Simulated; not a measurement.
Reactions of CH6O2SSi, SMILES `OC[SiH](O)S`.

Calculated with an electronic-structure code (gas phase, PBE0-D4/def2-TZVP geometries, no zero-point term in ΔE). CCSD(T)/CBS adds triple-zeta CCSD(T) − MP2 to the extrapolated MP2 energy (def2 sets, frozen cores). This one scheme is used for every species. One conformer a species, not always the lowest.

```json
{"reaction": "`OC[SiH](O)S` + H₂ → `C[SiH](O)S` + H₂O", "CCSD/CBS(def2) (eV)": "-1.50"}
{"reaction": "`OC[SiH](O)S` + H–F → `OC[SiH](F)S` + H₂O", "CCSD/CBS(def2) (eV)": "-0.43"}
{"reaction": "`OC[SiH](O)S` + NH₃ → `N[SiH](O)S` + CH₃OH", "CCSD/CBS(def2) (eV)": "-0.79"}
{"reaction": "`OC[SiH](O)S` → `OCS` + `O[SiH]`", "CCSD/CBS(def2) (eV)": "3.00"}
{"reaction": "`OC[SiH](O)S` + `C=O` → `O=C[SiH](O)CO` + H₂S", "CCSD/CBS(def2) (eV)": "0.82"}
{"reaction": "`OC[SiH](O)S` + HCl → `OC[SiH](S)Cl` + H₂O", "CCSD/CBS(def2) (eV)": "-0.03"}
{"reaction": "`OC[SiH](O)S` + `N=C=O` → `O=C=NCO` + `O[SiH2]S`", "CCSD/CBS(def2) (eV)": "0.35"}
{"reaction": "`OC[SiH](O)S` + CH₃SH → `CS[SiH](O)S` + CH₃OH", "CCSD/CBS(def2) (eV)": "-0.79"}
{"reaction": "`OC[SiH](O)S` + `NBO` → `OBNCO` + `O[SiH2]S`", "CCSD/CBS(def2) (eV)": "0.36"}
{"reaction": "`OC[SiH](O)S` → `OCO` + `[SiH]S`", "CCSD/CBS(def2) (eV)": "3.07"}
```

Task: Give the CCSD(T)/CBS values in the same order. (Estimate.)

Result: The calculation gave: -1.46, -0.42, -0.76, 3.03, 0.82, -0.04, 0.37, -0.79, 0.37, 3.08 eV.

Largest T1 diagnostic: 0.018, for `N=C=O`.

Wall-clock times of runs on species here (2 to 12 atoms): PBE0-D4/def2-TZVP relaxation (25 runs), 0.15 s to 3.4 min each on 2 to 4 threads, plus one NVIDIA H100 GPU for one of the runs; PBE0-D4/def2-TZVP vibrational analysis (18 runs), 0.15 s to 2.5 min each on 2 to 4 threads. They ran on various AMD EPYC, Arm Neoverse and Intel Xeon processors (where recorded). Some hosts and some GPUs were shared, so the times are rough. The program was a development build.
